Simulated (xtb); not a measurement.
AgCl, triplet, at a GFN2-xTB geometry (such geometries of metal compounds can be far from the true shape). The triplet is an excited state: AgCl's ground state is a closed-shell singlet. Here xtb's thermal smearing spreads the hole over three close-lying levels, so the values belong to a mixture of triplet states.

xtb was given this input:
```
$ xtb mol.xyz --gfn 2 --uhf 2 --hess --json

# file mol.xyz
2

Ag    -0.00000000    -0.00000000    -0.65923567
Cl     0.00000000     0.00000000     1.82259273
```

### Question
What total energy does xtb with GFN2-xTB give?

### Answer
-8.3442 Eh

### Question
What dipole moment does GFN2-xTB give?

### Answer
0.18 D

### Question
What harmonic frequencies (imaginary ones negative) does GFN2-xTB give?

### Answer
166 cm⁻¹
